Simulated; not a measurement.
Calculated with an electronic-structure code (gas phase, PBE0-D4/def2-TZVP geometries, no zero-point term in ΔE). CCSD(T)/CBS adds triple-zeta CCSD(T) − MP2 to the extrapolated MP2 energy (def2 sets, frozen cores). This one scheme is used for every species. Functionals use def2-TZVPP. B3LYP here is the variant with VWN-RPA as its local correlation; programs differ in this. Each species was taken in one conformer, which may not be the lowest.

Consider the ligand exchange at the Al–S bond: `[CH3][AlH][SH]` + `NBO` → `[CH3][AlH][O]BN` + H₂S.

Is it downhill or uphill in electronic energy at CCSD(T)/CBS, and by how much? (Estimate.)

The program gave: Downhill: ΔE = -5.1 kcal/mol.

What do these levels give: PBE-D4, r2SCAN-D4, PBE0-D4, ωB97M-V, r2SCAN, B3LYP, SCS-MP2/def2-TZVPP, CCSD(T)/def2-TZVPP, HF/def2-QZVPP, HF/CBS(def2), MP2/CBS(def2), CCSD/CBS(def2)? (An estimate is asked.)

Computed: PBE-D4 -2.7, r2SCAN-D4 -4.4, PBE0-D4 -2.9, ωB97M-V -5.1, r2SCAN -4.3, B3LYP -6.2, SCS-MP2/def2-TZVPP -6.1, CCSD(T)/def2-TZVPP -5.4, HF/def2-QZVPP -7.8, HF/CBS(def2) -7.9, MP2/CBS(def2) -4.7, CCSD/CBS(def2) -5.6 kcal/mol.

Largest T1 diagnostic among the species: 0.012.

In def2-TZVPP, CCSD(T) changes the Hartree–Fock value by +1.9 kcal/mol (the triples alone add +0.5 kcal/mol) and MP2 changes it by +2.3 kcal/mol.

Wall-clock times of runs on species here (3 to 12 atoms): PBE-D4/def2-TZVPP single point (4 runs), 0.2 to 3.5 s each on 2 to 4 threads; PBE0-D4/def2-TZVP vibrational analysis (3 runs), 2.9 s to 2.4 min each on 2 threads. The processor was Arm Neoverse V1 (where recorded). Some hosts were shared with other jobs. The program was a development build.
